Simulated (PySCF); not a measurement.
Species: Pt(PH3)2(C2H2), C₂H₈P₂Pt (singlet state).
Structure used (PBE0-D3(BJ)/def2-SVP), in Å, numbered top down from 1:
```xyz
13
C2H8P2Pt angstrom
Pt    -0.2221   -0.3510   -0.1238
P      2.0402   -0.0777    0.1484
H      2.7678   -0.9637    0.9910
H      2.5987    1.1274    0.6683
H      2.9024   -0.1768   -0.9794
P     -0.9366    1.7360    0.5084
H     -1.5073    2.6033   -0.4651
H     -0.0537    2.6995    1.0795
H     -1.9697    1.8748    1.4769
C     -1.7858   -1.5575   -0.6596
C     -0.6919   -2.2262   -0.7943
H     -2.8688   -1.5669   -0.7476
H     -0.2426   -3.1734   -1.0804
```

The calculation used PBE0-D3(BJ)/def2-SVP geometry optimisation, gas phase, def2 core potentials past Kr in PySCF 2.14.0.

(1) Which atoms are bound to Pt1, and at what distances?

(2) List the angles at Pt1.

(3) Describe the arrangement about Pt1 in numbers.

(4) What are the other bond lengths?

(5) Give some angles away from the centre.

(6) What are the rotational constants (commonest isotopes, rigid rotor)?

## Answers

(1) 4 atoms: C11 2.046 Å, C10 2.046 Å, P6 2.295 Å, P2 2.295 Å. The nearest atom not counted as bound is H12, at 2.98 Å (others tie with it).

(2) 
| angle | degrees | distance of the outer atoms (Å) |
| --- | --- | --- |
| P2–Pt1–C10 | 148.7 | 4.18 |
| P6–Pt1–C11 | 148.5 | 4.18 |
| P2–Pt1–C11 | 112.0 | 3.60 |
| P6–Pt1–C10 | 111.7 | 3.60 |
| P2–Pt1–P6 | 99.6 | 3.50 |
| C10–Pt1–C11 | 36.7 | 1.29 |

(3) Angles from 36.7° to 148.7°; τ4 = (360° − α − β)/141° = 0.45 with α and β the two widest (0 for a square, 1 for a tetrahedron). Some of the bound atoms are bonded to each other.

(4) P2–H3 and 5 like bonds 1.424 Å; C10–C11 1.289 Å; C10–H12, C11–H13 1.087 Å.

(5) Pt1–C10–C11 71.6°.

(6) A = 2074, B = 1941, C = 1021 MHz: an asymmetric top.

Point group: near Cs, missed by 0.12 Å at most; the miss may be what the optimiser left on a soft mode. Charge 0, singlet. Not checked by PBE0-D3(BJ)/def2-SVP frequencies.

Cost: the PBE0-D3(BJ)/def2-SVP geometry optimisation behind this (13 atoms in its input) took 2.7 min (wall time) on one thread of Arm Neoverse V2, with a peak memory of 0.51 GiB. The host was shared with other jobs, which can slow a run.
